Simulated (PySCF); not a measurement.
SMILES C[C@@H]1C[C@@H]1S(C)(=O)=O, C5H10O2S

Cartesian coordinates in Å; atom numbers follow the order of the lines, from 1:
```xyz
18

C    -1.3186   -1.2243    0.3641
C    -1.1721    0.2141    0.7896
C    -1.4380    1.3132   -0.1886
C    -0.0423    1.0672    0.2944
S     1.1300    0.4423   -0.9177
C     2.1309   -0.7727   -0.0103
O     0.4354   -0.2363   -1.9794
O     1.9956    1.5318   -1.2778
H    -0.7635   -1.8839    1.0298
H    -0.9633   -1.3544   -0.6539
H    -2.3679   -1.5122    0.4065
H    -1.4704    0.3953    1.8179
H    -1.6313    1.0230   -1.2106
H    -1.9495    2.2097    0.1273
H     0.4455    1.7764    0.9442
H     2.9086   -1.1157   -0.6809
H     2.5652   -0.2720    0.8446
H     1.4971   -1.5954    0.2894
```

Computed, not measured: TDDFT LC-wPBE/def2-SVPD circular dichroism and optical rotation, one conformer, gas phase (PySCF 2.14.0). Geometry: GFN2-xTB.

The molecule is flexible and this is one conformer; a measurement averages over conformers.

(1) Draw the ECD and absorption spectra from the lowest 12 states, each a Gaussian of half-width 0.2 eV at 1/e height.

Answers

(1) 
| E (eV) | λ (nm) | Δε (L mol⁻¹ cm⁻¹) | ε (L mol⁻¹ cm⁻¹) |
| --- | --- | --- | --- |
| 7.87 | 157 | +0.05 | 0.435 |
| 7.97 | 155 | +0.45 | 4.13 |
| 8.07 | 154 | +2.57 | 23.8 |
| 8.17 | 152 | +8.96 | 84.2 |
| 8.27 | 150 | +18.99 | 188 |
| 8.37 | 148 | +24.55 | 304 |
| 8.47 | 146 | +20.12 | 485 |
| 8.57 | 145 | +13.39 | 951 |
| 8.67 | 143 | +12.16 | 2030 |
| 8.77 | 141 | +7.11 | 4060 |
| 8.87 | 140 | -14.99 | 6560 |
| 8.97 | 138 | -38.37 | 8230 |
| 9.07 | 137 | -36.22 | 9960 |
| 9.17 | 135 | -17.01 | 14600 |
| 9.27 | 134 | -2.50 | 19600 |
| 9.37 | 132 | +7.70 | 18600 |

Δε uses R in velocity form, ε uses f in length form. Only the states computed contribute, so the short-wavelength end is incomplete.

Time and hardware: the PySCF run behind this (18 atoms in its input) took 3.6 min (wall time) on one thread of Arm Neoverse N1, with a peak memory of 1 GiB. The host was shared with other jobs, which can slow a run.
